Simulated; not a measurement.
Reactions of C$_{2}$H$_{7}$InSi, SMILES `C=[C]([SiH3])[InH2]`.

Program: an electronic-structure code. Geometries: PBE0-D4/def2-TZVP. ΔE: electronic, gas phase. CCSD(T)/CBS is the MP2 limit (def2-TZVPP, def2-QZVPP) plus CCSD(T) − MP2 in def2-TZVPP, frozen cores. This one scheme is used for every species. Elements past krypton have def2 core potentials. For In, Se outer-core shells are correlated without core-valence functions, which leaves a few kJ/mol of doubt a bond. Scalar relativity is left out up to krypton. One conformer a species, not always the lowest. Close contacts that the SMILES don't draw, and that count in the energies: O···B 1.68 Å in `BCO`.

| reaction | CCSD/CBS(def2) (kJ/mol) |
| --- | --- |
| `C=[C]([SiH3])[InH2]` → `[InH2][CH]1C[SiH2]1` | 28 |
| `C=[C]([SiH3])[InH2]` + `[SiH3]N[SiH3]` → `[SiH3][N]([SiH3])[InH2]` + `C=C[SiH3]` | -54 |
| `C=[C]([SiH3])[InH2]` + H–F → `C=C(F)[SiH3]` + `[InH3]` | 80 |
| `C=[C]([SiH3])[InH2]` + `BCO` → `BCO[SiH3]` + `C=[CH][InH2]` | -84 |
| `C=[C]([SiH3])[InH2]` + `BSBC` → `C[BH][InH2]` + `BSC(=C)[SiH3]` | 111 |
| `C=[C]([SiH3])[InH2]` + `NC(O)O` → `NC(O)O[SiH3]` + `C=[CH][InH2]` | -76 |
| `C=[C]([SiH3])[InH2]` + `O[SiH3]` → `[SiH3]O[SiH3]` + `C=[CH][InH2]` | -100 |
| `C=[C]([SiH3])[InH2]` + `CNC` → `C[N](C)[InH2]` + `C=C[SiH3]` | -30 |
| `C=[C]([SiH3])[InH2]` + `C[SeH]` → `C[Se][InH2]` + `C=C[SiH3]` | -126 |
| `C=[C]([SiH3])[InH2]` + `BO` → `BOC(=C)[SiH3]` + `[InH3]` | 72 |

Q: Give the CCSD(T)/CBS values in the same order. (Best estimate.)

A: Computed: 25, -55, 84, -75, 110, -73, -95, -32, -124, 73 kJ/mol.

Largest T1 diagnostic: 0.017, for `C[N](C)[InH2]`.

Wall times of runs on species here (2 to 12 atoms): PBE0-D4/def2-TZVPP single point (24 runs), 0.15 to 14 s each; PBE0-D4/def2-TZVP vibrational analysis (20 runs), 1.2 s to 7.5 min each. They ran on 2 to 4 threads of various AMD EPYC, Arm Neoverse and Intel Xeon processors (where recorded). Some hosts were shared, so the times are rough. The program was a development build.
